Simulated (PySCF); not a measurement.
[Cr(NCH)3]3+ holds Cr(III), d3, at total charge +3. The structure is a model geometry with rigid ligands and bond lengths from ionic radii and pyramidal angle changed to 105.00°, not a minimum; coordination distorted trigonal planar, point group C3v, metal–donor distances 1.85 Å.

```
10

Cr    0.000    0.000    0.000
N     1.792    0.000   -0.480
C     2.903    0.000   -0.778
H     3.946    0.000   -1.057
N    -0.896    1.552   -0.480
C    -1.451    2.514   -0.778
H    -1.973    3.417   -1.057
N    -0.896   -1.552   -0.480
C    -1.451   -2.514   -0.778
H    -1.973   -3.417   -1.057
```

Method (PySCF 2.14, density fitting): CASSCF(3,5) with orbitals averaged over all microstates of the shell, strongly contracted NEVPT2 on the averaged canonical orbitals; basis x2c-TZVPall on the metal, x2c-SVPall elsewhere; spin-free X2C; gas phase; spin-orbit coupling by state interaction with the mean-field operator over all roots.

(1) Which term lies lowest, and with what spin?

(2) Where do the spin-allowed transitions within the shell lie?

(3) Which is the lowest state of another spin?

(4) Give the fitted ligand-field and repulsion parameters.

(5) What are the magnetic parameters?

The geometry is a model, and the complex may not exist in this form. NEVPT2 lifts 4E from 7188 to 8759 cm⁻¹; on the d shell alone such lifts tend to overshoot. NEVPT2 on the d shell alone tends to put d–d bands too high for such charged or covalently bound ions.

The job took 9.7 s on one thread of AMD EPYC 7R43 64-Core Processor (shared host), with 147 basis functions, launched as `OMP_NUM_THREADS=1 python lf_run.py task.json out`.

Results:

(1) 4A2 (S = 3/2, orbital degeneracy 1), orbital occupations from the lowest 1.0 0.9 0.9 0.1 0.1, by NEVPT2.

(2) By NEVPT2: 4E at 8759 cm⁻¹ (1142 nm); 4A1 at 9075 cm⁻¹ (1102 nm); 4E at 12363 cm⁻¹ (809 nm); 4A2 at 15229 cm⁻¹ (657 nm); 4A2 at 22692 cm⁻¹ (441 nm); 4E at 29654 cm⁻¹ (337 nm). The strongest, at 12363 cm⁻¹, has f = 9.1e-04.

(3) 2E at 14428 cm⁻¹ by NEVPT2; CASSCF alone puts it at 15991 cm⁻¹ above the same ground state.

(4) At CASSCF level (the NEVPT2 levels don't fit a ligand-field model well): orbital energies 0, 23, 23, 11208, 11208 cm⁻¹; B = 977 cm⁻¹; C = 3773 cm⁻¹; B over its free-ion value at the same level 0.845; rms of the fit 192 cm⁻¹; ζ = 245 cm⁻¹ (free ion 278).

(5) The ground multiplet follows a spin Hamiltonian with S = 3/2, g = 1.933, 1.954, 1.954, D = -3.10 cm⁻¹, E/|D| = 0.00 (spin-orbit part alone); the lowest levels hold 100 % of the spin-free ground state. μeff is 3.82 μB at 300 K and 3.72 μB at 10 K; the spin-only value is 3.88 μB.
